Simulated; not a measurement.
Reactions of `CO[SiH](C)[SeH]`.

Program: an electronic-structure code. Geometries: PBE0-D4/def2-TZVP. ΔE: electronic, gas phase. CCSD(T)/CBS adds triple-zeta CCSD(T) − MP2 to the extrapolated MP2 energy (def2 sets, frozen cores). This one scheme is used for every species. def2 core potentials past Kr. For Ge, In, Se, Zr outer-core shells are correlated without core-valence functions, which leaves a few kJ/mol of doubt a bond. Scalar relativity is left out up to krypton. One conformer a species, not always the lowest.

```csv
reaction,MP2/CBS(def2) (kJ/mol),CCSD(T)/CBS(def2) (kJ/mol)
`CO[SiH](C)[SeH]` + `[SiH3][In]([Cl])[Cl]` → `CO[SiH](C)[SiH3]` + `[Cl][In]([Cl])[SeH]`,27,21
`CO[SiH](C)[SeH]` + `CO[SiH](C)F` → `CO[Si](C)(F)[SeH]` + `CO[SiH2]C`,16,15
`CO[SiH](C)[SeH]` + `C#[C][Ge]([F])([F])[O]C` → `C[O][Ge]([F])([F])[SeH]` + `C#C[SiH](C)OC`,-12,-12
`CO[SiH](C)[SeH]` + `CC(F)F` → `CC(C)(F)F` + `CO[SiH2][SeH]`,36,33
`CO[SiH](C)[SeH]` + `C[O][Zr]([OH])([SeH])[O]C` → `C[O][Zr]([SeH])([SeH])[O]C` + `CO[SiH](C)O`,-26,-24
`CO[SiH](C)[SeH]` + `C=C[SiH3]` → `C=C([SiH3])[SeH]` + `CO[SiH2]C`,111,111
`CO[SiH](C)[SeH]` + `N=CCl` → `N=C[SeH]` + `CO[SiH](C)Cl`,-54,-53
`CO[SiH](C)[SeH]` + `COCO` → `COC(O)[SeH]` + `CO[SiH2]C`,134,131
`CO[SiH](C)[SeH]` + `CCCC(C)CC` → `CO[SiH2][SeH]` + `CCCC(CC)CC`,66,63
`CO[SiH](C)[SeH]` + `OB(F)F` → `COB(F)F` + `CO[SiH2][SeH]`,123,114
```

Largest T1 diagnostic: 0.015, for `C[O][Zr]([OH])([SeH])[O]C`.

Wall-clock times of runs on species here: PBE0-D4/def2-TZVP vibrational analysis (17 runs), 20 s to 4.3 min each. They ran on 2 to 4 threads of various AMD EPYC, Arm Neoverse and Intel Xeon processors (where recorded), plus one NVIDIA H100 GPU for 3 of the runs. Some shared hosts and GPUs; development build.
